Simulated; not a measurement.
Isomers of C2H5GeNO, relaxed with PBE0-D4/def2-TZVP; electronic energies, one conformer each and not always the lowest. Functionals use def2-TZVPP; CBS adds triple-zeta CCSD(T) − MP2 to the MP2 limit of def2-TZVPP and def2-QZVPP.

Outer-core shells of Ge are correlated without core-valence functions. Scalar relativity is left out up to krypton. Spin–orbit coupling is left out.

Task: Order them by energy at frozen-core CCSD(T)/CBS, lowest first. (Best estimate.)
A. `NC1=[CH][GeH2][O]1`
B. `N=C1[CH2][GeH2][O]1`
C. `[GeH3][CH]1N=CO1`
D. `C=[N][GeH]1[CH2][O]1`
E. `NC#C[O][GeH3]`

Result: B (0.0 kcal/mol), A (9.0 kcal/mol), D (33.0 kcal/mol), C (41.2 kcal/mol), E (49.4 kcal/mol).

Task: How do PBE-D4, HF/CBS(def2), B3LYP-D4, r2SCAN-D4 place them (kcal/mol, against `N=C1[CH2][GeH2][O]1`)? (An estimate is asked.)

Result: Computed: 
```
                isomer  PBE-D4  HF/CBS(def2)  B3LYP-D4  r2SCAN-D4
       `NC#C[O][GeH3]`    49.7          41.7      45.5       50.8
    `[GeH3][CH]1N=CO1`    40.4          42.7      41.8       42.5
`C=[N][GeH]1[CH2][O]1`    34.5          37.4      33.8       35.7
  `NC1=[CH][GeH2][O]1`     9.0           7.6       9.0        8.4
```

B3LYP here is the variant with VWN-RPA as its local correlation; programs differ in this.

Wall times of runs on species here (10 atoms): PBE-D4/def2-TZVPP single point (5 runs), 1.1 to 2.8 s each; CCSD(T)/def2-TZVPP single point (5 runs), 63 s to 3.5 min each. They ran on 4 threads of various AMD EPYC, Arm Neoverse and Intel Xeon processors. The hosts were shared, so the times are rough. The program was a development build.
